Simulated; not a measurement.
Results of a calculation; reference values are marked as such.
Species: the hassium ion Hs4+. Configuration: [Rn] 5f14 6d4 (the NIST ground configuration).

Level of theory: scalar-relativistic Kohn-Sham, PBEsol, spin-polarised, spherical densities, finite nucleus; open shells are filled with parallel spins first (spin-orbit coupling, left out, can overturn this in heavy ions); Fermi nuclear charge, rms radius 5.97 fm (estimated from 0.836 A^(1/3) + 0.57 fm) (a radial shooting solver on a logarithmic mesh with Libxc functionals).

Energy parts (hartree):
| part | energy |
|---|---|
| total | -42512.2387 |
| kinetic | 54590.4371 |
| electron-nucleus | -111645.4908 |
| Hartree | 15168.5456 |
| exchange-correlation | -625.7307 |

Orbitals (lengths in bohr, moments of r in powers of bohr; r(90%) holds 90 % of the orbital's charge):
orbital  occ.  eigenvalue (hartree)       <r^4>  r(90%)      <r^2>
1s down     1             -6398.582   7.850e-08  0.0199  0.0001599
1s up       1             -6398.582   7.850e-08  0.0199  0.0001599
2s up       1             -1280.702   9.801e-06  0.0696   0.002335
2s down     1             -1280.697   9.801e-06  0.0696   0.002335
2p up       3             -987.3826  0.00001108  0.0717   0.002341
2p down     3             -987.3782  0.00001108  0.0717   0.002341
3s up       1             -340.6658   0.0003469   0.169    0.01512
3s down     1             -340.6640   0.0003469   0.169    0.01512
3p up       3             -261.9464   0.0004875   0.185    0.01764
3p down     3             -261.9446   0.0004875   0.185    0.01764
3d up       5             -210.2839   0.0003891   0.175    0.01498
3d down     5             -210.2805   0.0003891   0.175    0.01498
4s up       1             -96.18675    0.006537   0.350    0.06775
4s down     1             -96.18280    0.006537   0.350    0.06775
4p up       3             -70.66832     0.01020   0.392    0.08401
4p down     3             -70.66469     0.01020   0.392    0.08401
4d up       5             -50.99316     0.01241   0.413    0.09058
4d down     5             -50.98886     0.01241   0.413    0.09058
4f up       7             -32.15895     0.01163   0.408    0.08289
4f down     7             -32.15487     0.01163   0.408    0.08288
5s up       1             -25.02968     0.09789   0.685     0.2655
5s down     1             -25.02039     0.09791   0.685     0.2656
5p up       3             -16.62783      0.1748   0.793     0.3519
5p down     3             -16.61969      0.1747   0.793     0.3519
5d up       5              -9.60257      0.3123   0.920     0.4598
5d down     5              -9.59427      0.3109   0.919     0.4592
6s up       1              -5.44259       1.930    1.45      1.170
6s down     1              -5.39911       1.877    1.44      1.155
6p up       3              -3.32370       4.814    1.82      1.827
6p down     3              -3.24034       4.643    1.80      1.793
5f up       7              -3.16630      0.9969    1.23     0.7536
5f down     7              -3.14573      0.9525    1.21     0.7409
6d up       4              -1.67483       18.12    2.55      3.456
7s up       0              -1.60403       45.63    3.19      5.729
6d down     0              -1.55778       18.58    2.57      3.472
7s down     0              -1.49503       48.49    3.24      5.894
7p up       0              -1.11827       118.3    4.06      9.226

The highest occupied level is 6d up at -45.575 eV. Spin moment in Bohr magnetons: 4. The density falls to 0.001 e/bohr^3 at r = 3.39 bohr. The electron density at the nucleus is 2.816e+07 e/bohr^3 (large components only). For comparison, the ionisation energy in NIST's Atomic Spectra Database is 51.2 eV (semi-empirical). In exact Kohn-Sham theory the highest level is minus the ionisation energy, but local and semilocal functionals leave it too shallow, through self-interaction and a potential that decays too fast; potentials with the right tail come closer. The spin density at the nucleus is -155.9 e/bohr^3 (1s -0.9, 2s -9.0, 3s 3.0, 4s 4.8, 5s 1.0, 6s -154.7). Summed over all electrons, <r^2> = 47.72 bohr^2, which gives a Langevin (diamagnetic) susceptibility term of -37.8 x 10^-6 cm^3/mol.

Cost: the run behind this took 0.5 s of wall time on one thread (processor not recorded).
